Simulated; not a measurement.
`C[S][GeH]([F])[Cl]`. The species carries charge 0 and has multiplicity 1.

```tsv
atom	x (Å)	y (Å)	z (Å)
C1	-0.732	-1.041	0.934
S2	-1.263	-0.141	-0.553
Ge3	0.619	0.871	-1.006
F4	0.260	1.976	-2.284
Cl5	1.287	2.037	0.663
H6	-0.412	-0.352	1.714
H7	0.059	-1.758	0.711
H8	-1.610	-1.587	1.279
H9	1.791	-0.005	-1.457
```

Task: List the harmonic frequencies (cm⁻¹, unscaled) at PBE0-D4/def2-TZVP. (Estimate.)

Result: Computed: 42, 113, 126, 177, 200, 224, 418, 450, 689, 714, 720, 729, 976, 986, 1352, 1468, 1475, 2176, 3068, 3160, 3168.

Task: Is this a minimum?

Result: Yes, all 21 modes are real.

Task: Give the ideal-gas thermochemistry at 298.15 K and 1 bar (rigid rotor, harmonic oscillator; point group C1, symmetry number 1).

Result: Zero-point energy 134.2 kJ/mol; H(298) − E = 157.3 kJ/mol; entropy 380.2 J/(mol·K), of which translation 173.3, rotation 119.4, vibration 87.6; G(298) − E = 43.9 kJ/mol. Modes under 100 cm⁻¹ are hindered rotations or soft bends, so the harmonic entropy is rough.

Task: Rotational constants (cm⁻¹)?

Result: 0.08842, 0.05614, 0.03847.

Wall-clock times of runs on this molecule (9 atoms): PBE0-D4/def2-TZVP relaxation, 52 s; PBE0-D4/def2-TZVP vibrational analysis, 2.3 min. They ran on 4 threads of Arm Neoverse V2. The hosts were shared with other jobs. The program was a development build.
